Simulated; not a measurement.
Results of a calculation; reference values are marked as such.
All-electron atom: the iron ion Fe5+ in [Ar] 3d3. Code: a radial shooting solver on a logarithmic mesh with Libxc functionals. Model: Dirac Kohn-Sham, PBEsol, spin-unpolarised, spherical densities, point nucleus; open shells fill j = l - 1/2 first.

Unscreened Slater integrals over Kohn-Sham orbitals (hartree). Large and small components are both included. Empty in this configuration: 3d5/2.

| integral | value |
|---|---|
| F0(3d3/2,3d3/2) | 1.0558 |
| F2(3d3/2,3d3/2) | 0.50975 |
| F0(3d3/2,3p3/2) | 1.0763 |
| F2(3d3/2,3p3/2) | 0.52263 |
| G1(3d3/2,3p3/2) | 0.63770 |
| G3(3d3/2,3p3/2) | 0.39491 |
| F0(3d3/2,3p1/2) | 1.0813 |
| G1(3d3/2,3p1/2) | 0.64259 |
| F0(3d3/2,3s1/2) | 1.0954 |
| G2(3d3/2,3s1/2) | 0.49236 |
| F0(3d3/2,3d5/2) | 1.0544 |
| F2(3d3/2,3d5/2) | 0.50917 |
| G2(3d3/2,3d5/2) | 0.50870 |
| G4(3d3/2,3d5/2) | 0.32100 |
| F0(3p3/2,3p3/2) | 1.1065 |
| F2(3p3/2,3p3/2) | 0.55788 |
| F0(3p3/2,3p1/2) | 1.1116 |
| G2(3p3/2,3p1/2) | 0.55993 |
| F0(3p3/2,3s1/2) | 1.1256 |
| G1(3p3/2,3s1/2) | 0.74818 |
| F0(3p3/2,3d5/2) | 1.0748 |
| F2(3p3/2,3d5/2) | 0.52216 |
| G1(3p3/2,3d5/2) | 0.63758 |
| G3(3p3/2,3d5/2) | 0.39481 |
| F0(3p1/2,3p1/2) | 1.1169 |
| F0(3p1/2,3s1/2) | 1.1309 |
| G1(3p1/2,3s1/2) | 0.75082 |
| F0(3p1/2,3d5/2) | 1.0798 |
| G3(3p1/2,3d5/2) | 0.39699 |
| F0(3s1/2,3s1/2) | 1.1465 |
| F0(3s1/2,3d5/2) | 1.0939 |
| G2(3s1/2,3d5/2) | 0.49206 |
| F0(3d5/2,3d5/2) | 1.0530 |
| F2(3d5/2,3d5/2) | 0.50860 |
| F4(3d5/2,3d5/2) | 0.32094 |

Time and hardware: the run behind this took 0.11 s (wall time) on one thread (processor not recorded).
